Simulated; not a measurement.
Valence configurations of Fm2+ (all share [Rn]). All-electron calculation, non-relativistic Kohn-Sham, r2SCAN, spin-polarised, spherical densities, point nucleus; open shells are filled with parallel spins first (spin-orbit coupling, left out, can overturn this in heavy ions); meta-GGA in the generalised Kohn-Sham scheme; relativity is left out, which matters for an element this heavy. Program: a radial shooting solver on a logarithmic mesh with Libxc functionals. Energies are relative to 5f12; eigenvalues in eV for spin up.

valence	E (eV)	moment (Bohr magnetons)	e(5f)	e(6d)	e(7p)	e(7s)
5f12	0.000	2	-27.827	-	-	-
5f11 7p1	19.887	4	-37.786	-	-12.138	-
5f11 6d1	13.981	4	-33.770	-15.689	-	-
5f10 7p2	46.189	6	-47.761	-	-14.206	-
5f11 6d0.5 7p0.5	16.900	4	-35.808	-17.013	-11.121	-
5f11.5 7p0.5	9.213	3	-32.818	-	-10.831	-
5f10 7s2	39.422	4	-46.206	-	-	-16.909
5f11 7s1	16.244	4	-36.852	-	-	-15.435
5f11.5 6d0.5	6.667	3	-30.805	-14.624	-	-
5f11 7s0.5 7p0.5	18.104	4	-37.324	-	-11.938	-15.573

NIST lists [Rn] 5f12 as the ground configuration; this level of theory agrees among the configurations tried. The energies are those of spherical high-spin densities, not of single terms. Relativity is left out, which favours d and f over s occupation in heavy atoms.

Time and hardware: 10 timed runs behind this took 0.31 to 0.36 s of wall time each (median 0.34 s), on one thread (processor not recorded).
